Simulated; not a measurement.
The silver ion Ag13+, 34 electrons, occupied as [Ar] 3d10 4s2 4p4.

Method: scalar-relativistic Kohn-Sham, PBE, spin-polarised, spherical densities, finite nucleus; open shells are filled with parallel spins first (spin-orbit coupling, left out, can overturn this in heavy ions); Fermi nuclear charge, rms radius 4.5454 fm; computed with a radial shooting solver on a logarithmic mesh with Libxc functionals.

Energy parts (hartree):
| part | energy |
|---|---|
| total | -5258.11128 |
| kinetic | 5465.23435 |
| electron-nucleus | -12332.62172 |
| Hartree | 1748.15131 |
| exchange-correlation | -138.87521 |

Orbitals (lengths in bohr, moments of r in powers of bohr; <r^-3> diverges for s and p1/2; r(90%) holds 90 % of the orbital's charge):
| orbital | occ. | eigenvalue (hartree) | r(90%) | <r^2> | <r^4> | <r^-3> |
|---|---|---|---|---|---|---|
| 1s up | 1 | -941.8843 | 0.0558 | 0.001309 | 4.452e-06 | - |
| 1s down | 1 | -941.8609 | 0.0558 | 0.001309 | 4.451e-06 | - |
| 2s up | 1 | -148.0727 | 0.208 | 0.02144 | 0.0007895 | - |
| 2s down | 1 | -148.0594 | 0.208 | 0.02144 | 0.0007893 | - |
| 2p up | 3 | -133.9766 | 0.191 | 0.01689 | 0.0005658 | 3781 |
| 2p down | 3 | -133.9549 | 0.191 | 0.01689 | 0.0005658 | 3780 |
| 3s up | 1 | -35.75922 | 0.539 | 0.1536 | 0.03603 | - |
| 3s down | 1 | -35.73456 | 0.539 | 0.1535 | 0.03591 | - |
| 3p up | 3 | -31.12421 | 0.549 | 0.1546 | 0.03819 | 685.3 |
| 3p down | 3 | -31.09614 | 0.548 | 0.1544 | 0.03803 | 685.3 |
| 3d up | 5 | -23.85363 | 0.539 | 0.1386 | 0.03543 | 94.26 |
| 3d down | 5 | -23.82510 | 0.538 | 0.1382 | 0.03516 | 94.36 |
| 4s up | 1 | -13.05133 | 1.18 | 0.7704 | 0.8376 | - |
| 4s down | 1 | -12.89501 | 1.18 | 0.7716 | 0.8428 | - |
| 4p up | 3 | -11.52614 | 1.24 | 0.8487 | 1.032 | 154.9 |
| 4p down | 1 | -11.37128 | 1.25 | 0.8521 | 1.044 | 155.0 |
| 4d up | 0 | -9.19076 | 1.36 | 0.9931 | 1.466 | 19.09 |
| 4d down | 0 | -9.04537 | 1.37 | 1.002 | 1.499 | 19.00 |
| 5s up | 0 | -6.60437 | 2.14 | 2.633 | 9.342 | - |
| 5s down | 0 | -6.54493 | 2.15 | 2.655 | 9.504 | - |

The highest occupied level is 4p down at -309.43 eV. Summed over all electrons, <r^2> = 7.705 bohr^2, which gives a Langevin (diamagnetic) susceptibility term of -6.1 x 10^-6 cm^3/mol. The density falls to 0.001 e/bohr^3 at r = 1.95 bohr. For comparison, the ionisation energy in NIST's Atomic Spectra Database is 321 eV (theoretical). In exact Kohn-Sham theory the highest level is minus the ionisation energy, but local and semilocal functionals leave it too shallow, through self-interaction and a potential that decays too fast; potentials with the right tail come closer. Spin moment in Bohr magnetons: 2.

Cost: the run behind this needed 0.19 s of wall time on one thread (processor not recorded).
